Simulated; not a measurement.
Reactions of `C=C=CCF`.

Computed with an electronic-structure code on PBE0-D4/def2-TZVP structures; ΔE is electronic, products minus reactants. CCSD(T)/CBS is the MP2 limit (def2-TZVPP, def2-QZVPP) plus CCSD(T) − MP2 in def2-TZVPP, frozen cores. This one scheme is used for every species, atoms too. DFT in def2-TZVPP. No spin–orbit coupling; open shells (•) take unrestricted orbitals. Spin–orbit coupling would lower the free atoms: a little for C, F. One conformer a species, not always the lowest.

| reaction | PBE-D4 (eV) | HF/CBS(def2) (eV) | MP2/CBS(def2) (eV) | ωB97X-V (eV) |
| --- | --- | --- | --- | --- |
| `C=C=CCF` + `OC(F)[SiH3]` → `FCOC(F)[SiH3]` + `C=C=C` | 0.15 | 0.06 | 0.19 | 0.09 |
| `C=C=CCF` → `FC1=CCC1` | -0.34 | -0.11 | -0.42 | -0.40 |
| `C=C=CCF` + CH₃OH → `C=C=COC` + `CF` | 0.32 | 0.42 | 0.41 | 0.35 |
| `C=C=CCF` + HCl → `C=C=CCCl` + H–F | -0.21 | -0.05 | -0.39 | -0.14 |
| `C=C=CCF` → `C=C=C(C)F` | -0.09 | 0.06 | -0.02 | -0.04 |
| `C=C=CCF` → `C=C1CC1F` | 0.27 | 0.48 | 0.28 | 0.22 |
| `C=C=CCF` → `C=C=CF` + `[CH2]` (triplet) | 4.75 | 3.30 | 4.89 | 4.84 |
| `C=C=CCF` → 4 C• + F• + 5 H• | 45.17 | 31.98 | 44.46 | 43.61 |
| `C=C=CCF` → `C#CCCF` | 0.26 | 0.02 | -0.11 | 0.09 |
| `C=C=CCF` → `CC#CCF` | 0.08 | -0.08 | -0.19 | -0.01 |

Give the CCSD(T)/CBS values in the same order. (Best estimate.)

The program gave: 0.14, -0.31, 0.40, -0.28, -0.02, 0.36, 4.74, 43.53, 0.02, -0.05 eV.

Largest T1 diagnostic: 0.013, for `C=C=CF`.

Wall-clock times of runs on species here (2 to 12 atoms): PBE-D4/def2-TZVPP single point (17 runs), 0.2 to 6.5 s each; wB97X-V/def2-TZVPP single point (17 runs), 0.4 to 17 s each; MP2/def2-QZVPP single point (11 runs), 13 to 76 s each; CCSD(T)/def2-TZVPP single point (17 runs), 0.25 s to 8.3 min each. They ran on 2 to 4 threads of various AMD EPYC, Arm Neoverse and Intel Xeon processors (where recorded). Some hosts were shared, and the program was a development build.
